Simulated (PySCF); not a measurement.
Several molecules and their computed UV-vis stick spectra, shuffled. Level of theory: PySCF 2.14.0, density-fitted response routines, TDDFT wB97X-D/def2-SVPD, vertical, gas phase, core orbitals frozen in the response. Geometries: PBE0-D3(BJ)/def2-SVP; one conformer of each isolated species. Triplets are in the Tamm–Dancoff approximation. Relativistic effects are left out although some hold elements past zinc.

A. `CB(C)[BH2-][AsH3+]`
B. `O=CC[AsH2]`
C. `C(#C[BH2-][AsH3+])C`
D. `C[As](C)CCF`
E. `N#CC[BH2-][AsH3+]`

Lowest singlet levels (six at most, fewer where fewer were computed) with oscillator strengths:

1. 7.38 eV (f 0.004); 7.69 eV (f 0.028); 7.85 eV (f 0.025); 7.85 eV (f 0.041); 7.92 eV (f 0.009); 7.97 eV (f 0.040); T1 6.41 eV
2. 6.49 eV (f 0.152); 6.57 eV (f 0.127); 6.87 eV (f 0.048); 7.42 eV (f 0.273); 8.00 eV (f 0.005); 8.12 eV (f 0.007); T1 5.49 eV
3. 5.27 eV (f 0.002); 6.41 eV (f 0.005); 6.48 eV (f 0.001); 6.66 eV (f 0.000); 6.84 eV (f 0.036); 6.90 eV (f 0.099); T1 4.64 eV
4. 4.41 eV (f 0.000); 6.16 eV (f 0.005); 6.64 eV (f 0.059); 7.08 eV (f 0.159); 7.26 eV (f 0.082); 7.50 eV (f 0.040); T1 3.85 eV
5. 5.56 eV (f 0.000); 6.03 eV (f 0.121); 6.45 eV (f 0.003); 6.51 eV (f 0.001); 6.51 eV (f 0.018); 6.56 eV (f 0.004); T1 4.92 eV

**Question.** Which spectrum belongs to which structure?

**Answer.** 1 = E, 2 = D, 3 = A, 4 = B, 5 = C.
- A: S1 at 5.27 eV, HOMO→LUMO+1 (79%), HOMO→LUMO+4 (8%); Löwdin shares by element: HOMO boron 59%, carbon 18% (atoms not listed hold the other 24%); LUMO hydrogen 39% or more, arsenic 30% (atoms not listed hold the other 31%); HOMO -8.73 and LUMO 1.49 eV.
- B: S1 at 4.41 eV, HOMO-1→LUMO (76%), HOMO→LUMO (22%); S1 has the pattern of n→π* at C=O; HOMO -9.29 and LUMO 0.98 eV; point group Cs, 1 of its 6 listed states under f = 0.0005.
- C: S1 at 5.56 eV, HOMO→LUMO (50%), HOMO→LUMO+1 (28%); Löwdin shares by element: HOMO carbon 76%, boron 10%; LUMO arsenic 31%, hydrogen 30% or more, boron 12% (atoms not listed hold the other 27%); HOMO -8.50 and LUMO 1.41 eV; point group Cs, 1 of its 6 listed states under f = 0.0005.
- D: S1 at 6.49 eV, HOMO→LUMO (82%); Löwdin shares by element: HOMO arsenic 60%, carbon 31% or more; LUMO carbon 34% or more, arsenic 25% (atoms not listed hold the other 41%); HOMO -8.39 and LUMO 2.33 eV.
- E: S1 at 7.38 eV, HOMO→LUMO+1 (40%), HOMO→LUMO+4 (18%), HOMO→LUMO+6 (16%); Löwdin shares by element: HOMO carbon 37%, nitrogen 31%, boron 18%; LUMO arsenic 33%, hydrogen 32% or more, boron 14% (atoms not listed hold the other 21%); HOMO -10.38 and LUMO 1.40 eV.

Without π bonds the low states may be Rydberg-like; a valence basis with one diffuse set may place them up to an eV too high.

Run times: 5 timed runs behind this (TDDFT wB97X-D/def2-SVPD; inputs of 9 to 16 atoms) needed 58 s to 2.6 min of wall time each (median 88 s), on one thread of Arm Neoverse V2 (where recorded). Some hosts were shared with other jobs.
